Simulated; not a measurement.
Starting geometry of a relaxation: LiO4, start arrangement: zigzag chain, atoms in the order O-O-O-Li-O.

```xyz
5

O     -0.3200     0.0000    -2.7840
O      0.4800     0.0000    -1.3920
O     -0.3200     0.0000     0.0000
Li     0.4800     0.0000     1.3920
O     -0.3200     0.0000     2.7840
```
Charge 0, spin multiplicity 2.

Level of theory: B3LYP (VWN5)-D3(BJ)/def2-TZVP, unrestricted as run.

After 17 energy evaluations the energy has fallen by 61.7 kcal/mol and the atoms rearrange to a network that is a bent chain O–O–O–Li–O. Against the start: Newly counted as bonds: O1–O2 (1.61 → 1.26 Å), O2–O3 (1.61 → 1.35 Å). The end point (Cs): minimum.

Final geometry:
Bonds (Å): O1–O2 1.259, O2–O3 1.346, O3–Li4 1.824, Li4–O5 1.817; angles (°): O1–O2–O3 114.8, O2–O3–Li4 121.1, O3–Li4–O5 177.1.

Another start of this set ends 62.8 kcal/mol lower at this level (planar, 6 bonds (1 Li with 4 neighbours, 4 O with 2 neighbours); C2v). <S²> is 1.33 for the chain and 1.77 for that lower structure, against 0.75 for a pure state, so both energies are those of mixtures of spin states. The multiplicity was held at 2; other spin states were not compared, and one may lie lower. Bonds are judged by distance (1.2 times the sum of covalent radii, 1.32 for bridging hydrogen, 1.5 where pieces are held stiffly; atoms across a flat four-ring of two O, N, S or halogen bridges, and doubly bridged s-block atoms, are not joined).
